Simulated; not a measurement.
The gradient vanishes at this geometry of H3SSi2 (charge -1).

```xyz
6

Si     0.6609     0.5171    -0.9838
Si    -1.3425     0.2605    -0.0255
S      1.8890    -0.5159     0.5925
H     -2.5365     0.3649    -0.9520
H     -1.7451    -0.6923     1.0865
H      3.0741     0.0657     0.2824
```
Charge -1, spin multiplicity 1.

A frequency calculation with PBE-D3(BJ)/def2-TZVPD, restricted as run follows. What does it show?

Minimum. Vibrational wavenumbers (cm⁻¹): 118, 207, 239, 342, 379, 465 (the lowest ones). The finite-difference Hessian keeps the D3 coordination weights fixed. Another start of this set ends 103.2 kJ/mol lower at this level ([SiH-]1[SiH2]S1; C1).
